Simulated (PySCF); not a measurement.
CH4BCl3O (SMILES CO.ClB(Cl)Cl), singlet, at a GFN2-xTB geometry, with bond 8-5 at 1.4 times its length; CASSCF(2,4)/STO-3G in PySCF.

Input for PySCF:
```python
from pyscf import gto, scf, mcscf
import numpy

mol = gto.Mole()
mol.atom = '''
    B     0.094127   -0.110585    0.209448
    Cl   -0.206039    1.577453    0.832759
    Cl    1.686160   -0.802748    0.722654
    Cl   -1.313364   -1.215358    0.328490
    C    -0.710946    0.710064   -2.176583
    O     0.340248    0.082858   -1.426546
    H    -0.903075    1.719671   -1.811975
    H    -1.956543   -0.145649   -1.980470
    H    -0.426833    0.721940   -3.227233
    H     1.168754    0.580334   -1.526021
'''
mol.basis = 'sto-3g'
mol.charge = 0
mol.spin = 0
mol.verbose = 4
mol.build()

mf = scf.RHF(mol)
mf.kernel()
mc = mcscf.CASSCF(mf, 4, 2)
mc.fix_spin_(ss=0.0)
mc.kernel()
occ = numpy.linalg.eigvalsh(mc.fcisolver.make_rdm1(mc.ci, mc.ncas, mc.nelecas))[::-1]
ss = mc.fcisolver.spin_square(mc.ci, mc.ncas, mc.nelecas)[0]
print('natural occupations', occ.round(4), ' <S^2>', round(ss, 4))
```

What the program printed (banner, timings and long lists left out):

```
PySCF version 2.14.0

[INPUT] verbose = 4
[INPUT] num. atoms = 10
[INPUT] num. electrons = 74
[INPUT] charge = 0
[INPUT] spin (= nelec alpha-beta = 2S) = 0
[INPUT] symmetry False subgroup None
[INPUT] Mole.unit = angstrom
[INPUT] Symbol           X                Y                Z      unit          X                Y                Z       unit  Magmom
[INPUT]  1 B      0.094127000000  -0.110585000000   0.209448000000 AA    0.177874250927  -0.208975363485   0.395799357338 Bohr   0.0
[INPUT]  2 Cl    -0.206039000000   1.577453000000   0.832759000000 AA   -0.389357280979   2.980954144374   1.573686437767 Bohr   0.0
[INPUT]  3 Cl     1.686160000000  -0.802748000000   0.722654000000 AA    3.186380602197  -1.516973867042   1.365618142821 Bohr   0.0
[INPUT]  4 Cl    -1.313364000000  -1.215358000000   0.328490000000 AA   -2.481898261863  -2.296693763299   0.620756134658 Bohr   0.0
[INPUT]  5 C     -0.710946000000   0.710064000000  -2.176583000000 AA   -1.343493229355   1.341826490913  -4.113145757384 Bohr   0.0
[INPUT]  6 O      0.340248000000   0.082858000000  -1.426546000000 AA    0.642975534431   0.156578927229  -2.695781244094 Bohr   0.0
[INPUT]  7 H     -0.903075000000   1.719671000000  -1.811975000000 AA   -1.706564419942   3.249707214357  -3.424136494559 Bohr   0.0
[INPUT]  8 H     -1.956543000000  -0.145649000000  -1.980470000000 AA   -3.697330420935  -0.275236720317  -3.742545897917 Bohr   0.0
[INPUT]  9 H     -0.426833000000   0.721940000000  -3.227233000000 AA   -0.806597470926   1.364268878369  -6.098586510158 Bohr   0.0
[INPUT] 10 H      1.168754000000   0.580334000000  -1.526021000000 AA    2.208624966990   1.096672320773  -2.883761750335 Bohr   0.0

nuclear repulsion = 443.41200423028
number of shells = 28
number of NR pGTOs = 138
number of NR cGTOs = 46
basis = sto-3g
ecp = {}

******** <class 'pyscf.scf.hf.RHF'> ********
method = RHF
initial guess = minao
damping factor = 0
level_shift factor = 0
DIIS = <class 'pyscf.scf.diis.CDIIS'>
diis_start_cycle = 1
diis_space = 8
diis_damp = 0
SCF conv_tol = 1e-09
SCF conv_tol_grad = None
SCF max_cycles = 50
direct_scf = True
direct_scf_tol = 1e-13
Set gradient conv threshold to 3.16228e-05
Initial guess from minao.
init E= -1501.4368046817
  HOMO = -0.354952449566048  LUMO = 0.185249367215287  gap/eV = 14.69964
cycle= 1 E= -1501.62930866441  delta_E= -0.193  |g|= 0.52  |ddm|= 3.74
  HOMO = -0.359688092187251  LUMO = 0.265982962058782  gap/eV = 17.02538
cycle= 2 E= -1501.74506442349  delta_E= -0.116  |g|= 0.17  |ddm|= 1.14
  HOMO = -0.364885262277232  LUMO = 0.300544046727444  gap/eV = 18.10725
cycle= 3 E= -1501.7555112299  delta_E= -0.0104  |g|= 0.032  |ddm|= 0.267
  HOMO = -0.369934849207264  LUMO = 0.298662813271327  gap/eV = 18.19347
cycle= 4 E= -1501.75619160572  delta_E= -0.00068  |g|= 0.00439  |ddm|= 0.0872
  HOMO = -0.370450468694261  LUMO = 0.299957568614213  gap/eV = 18.24273
cycle= 5 E= -1501.75620525203  delta_E= -1.36e-05  |g|= 0.0011  |ddm|= 0.0111
  HOMO = -0.370555770619056  LUMO = 0.300281570414686  gap/eV = 18.25441
cycle= 6 E= -1501.75620607311  delta_E= -8.21e-07  |g|= 0.000295  |ddm|= 0.00288
  HOMO = -0.370586959189957  LUMO = 0.300313982874225  gap/eV = 18.25614
cycle= 7 E= -1501.75620612465  delta_E= -5.15e-08  |g|= 4.89e-05  |ddm|= 0.000711
  HOMO = -0.370592921922859  LUMO = 0.300317969059555  gap/eV = 18.25642
cycle= 8 E= -1501.75620612647  delta_E= -1.82e-09  |g|= 8.24e-06  |ddm|= 0.000152
  HOMO = -0.370593416940332  LUMO = 0.300320155722051  gap/eV = 18.25649
cycle= 9 E= -1501.75620612652  delta_E= -5.23e-11  |g|= 1.08e-06  |ddm|= 2.82e-05
  HOMO = -0.370593394549896  LUMO = 0.300320211996658  gap/eV = 18.25649
Extra cycle  E= -1501.75620612652  delta_E= -2.27e-12  |g|= 4.26e-07  |ddm|= 2.39e-06
converged SCF energy = -1501.75620612652

******** <class 'pyscf.mcscf.mc1step.CASSCF'> ********
CAS (1e+1e, 4o), ncore = 36, nvir = 6
max_cycle_macro = 50
max_cycle_micro = 4
conv_tol = 1e-07
conv_tol_grad = None
orbital rotation max_stepsize = 0.02
orbital rotation threshold for CI restart = 0.01
augmented hessian ah_max_cycle = 30
augmented hessian ah_conv_tol = 1e-12
augmented hessian ah_linear dependence = 1e-14
augmented hessian ah_level shift = 1e-08
augmented hessian ah_start_tol = 2.5
augmented hessian ah_start_cycle = 3
augmented hessian ah_grad_trust_region = 3
kf_trust_region = 3
kf_interval = 4
ci_response_space = 4
ci_grad_trust_region = 3
with_dep4 0
natorb = False
canonicalization = True
sorting_mo_energy = False
ao2mo_level = 2
internal_rotation = False
******** <class 'pyscf.fci.addons.SpinPenaltyFCISolver'> ********
max. cycles = 50
conv_tol = 1e-08
davidson only = True
linear dependence = 1e-12
level shift = 0.001
max iter space = 12
nroots = 1
pspace_size = 400
spin = None
CASCI E = -1501.75627230261  S^2 = 0.0000000
Set conv_tol_grad to 0.000316228
macro iter   1 (  7 JK    2 micro), CASSCF E = -1501.75627930425  dE = -7.00163832e-06  S^2 = 0.0000000
               |grad[o]|=0.000278  |grad[c]|=0.00185  |ddm|=0.000681  |maxRot[o]|=0.0539
macro iter   2 (  7 JK    2 micro), CASSCF E = -1501.75631303186  dE = -3.37276194e-05  S^2 = 0.0000000
               |grad[o]|=0.000318  |grad[c]|=0.0037  |ddm|=0.00175  |maxRot[o]|=0.0699
macro iter   3 (  7 JK    2 micro), CASSCF E = -1501.75638619601  dE = -7.31641455e-05  S^2 = 0.0000000
               |grad[o]|=0.000477  |grad[c]|=0.0061  |ddm|=0.000791  |maxRot[o]|=0.0699
macro iter   4 ( 12 JK    3 micro), CASSCF E = -1501.75664771943  dE = -2.61523424e-04  S^2 = 0.0000000
               |grad[o]|=0.000717  |grad[c]|=0.0225  |ddm|=0.00558  |maxRot[o]|=0.108
macro iter   5 (  7 JK    2 micro), CASSCF E = -1501.75681654784  dE = -1.68828409e-04  S^2 = 0.0000000
               |grad[o]|=0.00139  |grad[c]|=0.00522  |ddm|=0.000489  |maxRot[o]|=0.0699
macro iter   6 ( 21 JK    4 micro), CASSCF E = -1501.75928810872  dE = -2.47156087e-03  S^2 = 0.0000000
               |grad[o]|=0.00188  |grad[c]|=0.0695  |ddm|=0.0195  |maxRot[o]|=0.205
macro iter   7 ( 21 JK    4 micro), CASSCF E = -1501.76344361093  dE = -4.15550221e-03  S^2 = 0.0000000
               |grad[o]|=0.00634  |grad[c]|=0.0192  |ddm|=0.00562  |maxRot[o]|= 0.22
macro iter   8 ( 21 JK    4 micro), CASSCF E = -1501.76587958088  dE = -2.43596995e-03  S^2 = 0.0000000
               |grad[o]|=0.00773  |grad[c]|=0.0162  |ddm|=0.00899  |maxRot[o]|=0.142
macro iter   9 ( 21 JK    4 micro), CASSCF E = -1501.76662461749  dE = -7.45036619e-04  S^2 = 0.0000000
               |grad[o]|=0.00461  |grad[c]|=0.0149  |ddm|=0.00354  |maxRot[o]|=0.279
macro iter  10 ( 18 JK    4 micro), CASSCF E = -1501.76665663391  dE = -3.20164122e-05  S^2 = 0.0000000
               |grad[o]|=0.00284  |grad[c]|=0.013  |ddm|=0.00368  |maxRot[o]|=0.125
macro iter  11 ( 17 JK    4 micro), CASSCF E = -1501.76666541315  dE = -8.77923890e-06  S^2 = 0.0000000
               |grad[o]|=0.00265  |grad[c]|=0.0124  |ddm|=0.00361  |maxRot[o]|=0.0509
macro iter  12 ( 17 JK    4 micro), CASSCF E = -1501.76668031138  dE = -1.48982379e-05  S^2 = 0.0000000
               |grad[o]|=0.00262  |grad[c]|=0.0122  |ddm|=0.00334  |maxRot[o]|=0.0338
macro iter  13 ( 17 JK    4 micro), CASSCF E = -1501.76669376210  dE = -1.34507170e-05  S^2 = 0.0000000
               |grad[o]|=0.00256  |grad[c]|=0.0117  |ddm|=0.00309  |maxRot[o]|=0.0286
macro iter  14 ( 17 JK    4 micro), CASSCF E = -1501.76670493792  dE = -1.11758193e-05  S^2 = 0.0000000
               |grad[o]|=0.00251  |grad[c]|=0.0112  |ddm|=0.00286  |maxRot[o]|=0.0228
macro iter  15 ( 17 JK    4 micro), CASSCF E = -1501.76671381248  dE = -8.87456326e-06  S^2 = 0.0000000
               |grad[o]|=0.00247  |grad[c]|=0.0109  |ddm|=0.00268  |maxRot[o]|=0.0165
macro iter  16 ( 17 JK    4 micro), CASSCF E = -1501.76672074097  dE = -6.92848744e-06  S^2 = 0.0000000
               |grad[o]|=0.00244  |grad[c]|=0.0106  |ddm|=0.00254  |maxRot[o]|=0.0108
macro iter  17 ( 17 JK    4 micro), CASSCF E = -1501.76672610356  dE = -5.36258790e-06  S^2 = 0.0000000
               |grad[o]|=0.00242  |grad[c]|=0.0103  |ddm|=0.00244  |maxRot[o]|=0.00667
macro iter  18 ( 17 JK    4 micro), CASSCF E = -1501.76673025708  dE = -4.15352179e-06  S^2 = 0.0000000
               |grad[o]|=0.0024  |grad[c]|=0.0101  |ddm|=0.00236  |maxRot[o]|=0.00424
macro iter  19 ( 17 JK    4 micro), CASSCF E = -1501.76673348506  dE = -3.22798132e-06  S^2 = 0.0000000
               |grad[o]|=0.00238  |grad[c]|= 0.01  |ddm|=0.0023  |maxRot[o]|=0.00293
macro iter  20 ( 17 JK    4 micro), CASSCF E = -1501.76673608042  dE = -2.59535477e-06  S^2 = 0.0000000
               |grad[o]|=0.00237  |grad[c]|=0.00991  |ddm|=0.00225  |maxRot[o]|=0.00217
macro iter  21 ( 17 JK    4 micro), CASSCF E = -1501.76673816887  dE = -2.08844972e-06  S^2 = 0.0000000
               |grad[o]|=0.00236  |grad[c]|=0.00983  |ddm|=0.00222  |maxRot[o]|=0.00292
macro iter  22 ( 17 JK    4 micro), CASSCF E = -1501.76673982726  dE = -1.65839538e-06  S^2 = 0.0000000
               |grad[o]|=0.00236  |grad[c]|=0.00977  |ddm|=0.00219  |maxRot[o]|=0.00465
macro iter  23 ( 17 JK    4 micro), CASSCF E = -1501.76674110850  dE = -1.28123656e-06  S^2 = 0.0000000
               |grad[o]|=0.00235  |grad[c]|=0.00972  |ddm|=0.00217  |maxRot[o]|=0.00735
macro iter  24 (  9 JK    2 micro), CASSCF E = -1501.76674254053  dE = -1.43202760e-06  S^2 = 0.0000000
               |grad[o]|=0.00234  |grad[c]|=0.00119  |ddm|=4.56e-05  |maxRot[o]|=0.00349
macro iter  25 (  9 JK    2 micro), CASSCF E = -1501.76674384971  dE = -1.30918556e-06  S^2 = 0.0000000
               |grad[o]|=0.00234  |grad[c]|=0.00122  |ddm|=4.99e-05  |maxRot[o]|=0.00546
macro iter  26 ( 14 JK    4 micro), CASSCF E = -1501.76689315634  dE = -1.49306631e-04  S^2 = 0.0000000
               |grad[o]|=0.00234  |grad[c]|=0.00949  |ddm|=0.00208  |maxRot[o]|=0.026
macro iter  27 ( 13 JK    4 micro), CASSCF E = -1501.76703160553  dE = -1.38449185e-04  S^2 = 0.0000000
               |grad[o]|=0.0018  |grad[c]|=0.00594  |ddm|=0.00115  |maxRot[o]|=0.0478
macro iter  28 (  9 JK    2 micro), CASSCF E = -1501.76708721294  dE = -5.56074144e-05  S^2 = 0.0000000
               |grad[o]|=0.00102  |grad[c]|=0.00206  |ddm|=0.000358  |maxRot[o]|=0.104
macro iter  29 ( 21 JK    4 micro), CASSCF E = -1501.76712029510  dE = -3.30821620e-05  S^2 = 0.0000000
               |grad[o]|=0.000293  |grad[c]|=0.00192  |ddm|=0.000118  |maxRot[o]|=0.309
macro iter  30 ( 21 JK    4 micro), CASSCF E = -1501.76720929041  dE = -8.89953096e-05  S^2 = 0.0000000
               |grad[o]|=0.000275  |grad[c]|=0.0017  |ddm|=0.000387  |maxRot[o]|= 0.31
macro iter  31 ( 18 JK    4 micro), CASSCF E = -1501.76724991396  dE = -4.06235501e-05  S^2 = 0.0000000
               |grad[o]|=0.000348  |grad[c]|=0.00028  |ddm|=0.000354  |maxRot[o]|=0.245
macro iter  32 (  1 JK    1 micro), CASSCF E = -1501.76724991400  dE = -4.09272616e-11  S^2 = 0.0000000
               |grad[o]|=2.53e-05  |grad[c]|=5.88e-06  |ddm|=1.23e-05  |maxRot[o]|=    0
1-step CASSCF converged in  32 macro (478 JK 110 micro) steps
CASSCF canonicalization
Density matrix diagonal elements [1.98342846e+00 2.46556344e-04 2.78724347e-04 1.60462637e-02]
CASSCF energy = -1501.76724991400
CASCI E = -1501.76724991400  E(CI) = -1.66027644724477  S^2 = 0.0000000
natural occupations [1.9837e+00 1.5900e-02 2.0000e-04 2.0000e-04]  <S^2> 0.0
```
